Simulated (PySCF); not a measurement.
Cartesian coordinates (Å):
SMILES: CBCO
```xyz
11

C     -1.6057    -0.0331     0.0437
B     -0.1119    -0.1952     0.4465
C      1.0473     0.2288    -0.4961
O      2.3795     0.0377    -0.0616
H     -2.1007    -1.0118     0.0743
H     -2.1324     0.5671     0.7953
H     -1.7764     0.4106    -0.9395
H      0.1577    -0.6654     1.5252
H      0.8927     1.2934    -0.7471
H      0.9002    -0.2897    -1.4597
H      2.3497    -0.3425     0.8188
```
Charge 0, multiplicity 1.

Task: Give the dipole moment, HOMO–LUMO gap and total energy at the level PBE-D3(BJ)/def2-TZVP // PBE0-D4/def2-TZVP (PySCF).

Result: 
- dipole moment = 1.82 D
- HOMO–LUMO gap = 4.11 eV
- total energy = -180.3132 Ha
